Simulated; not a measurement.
**Redistribution: C3H7I + C2H3F → C2H4FI + C3H6**

Species: C3H7I (2-iodopropane) `CC(C)I`, singlet; C2H3F `C=CF`, singlet; C2H4FI `CC(F)I`, singlet; C3H6 (propene) `C=CC`, singlet. The partners trade CH3 for F; both sit on C, so the bond types are kept.

Shapes, held fixed at every level: PBE0-D4/def2-TZVP. Programs: an electronic-structure code. The zero-point and thermal change to 298 K, harmonic and unscaled (PBE0-D4/def2-TZVP), is -0.5 kJ/mol.

```tsv
level	kind	ΔH(298 K) (kJ/mol)	less CCSD(T)/def2-TZVPP
PBE-D4/def2-TZVPP	GGA	+3.4	-4.8
B3LYP-D4/def2-TZVPP	global hybrid	+3.0	-5.2
BHLYP-D4/def2-TZVPP	global hybrid	+4.5	-3.7
MP2/def2-SVP	perturbation theory	+13.5	+5.3
CCSD(T)/def2-SVP	coupled cluster or CI	+10.8	+2.6
CCSD/def2-TZVPP	coupled cluster or CI	+7.5	-0.7
CCSD(T)/def2-TZVPP	coupled cluster or CI	+8.2	0.0
```

The highest level, CCSD(T)/def2-TZVPP, gives ΔH(298 K) = +8.2 kJ/mol; the levels span +3.0 to +13.5. The column of differences is taken from that level and isn't an error. No measured value is set beside it here. For atoms past krypton def2 sets carry core potentials with scalar relativity. Outer-core shells of I are correlated, in sets that cover them unevenly.

Timing: 24 timed runs behind this (inputs of 6 to 11 atoms) needed 0.65 s to 3.1 min of wall time each (median 4.2 s), on 2 to 4 threads of Arm Neoverse V2 (where recorded). Some hosts were shared with other jobs. The program was a development build.
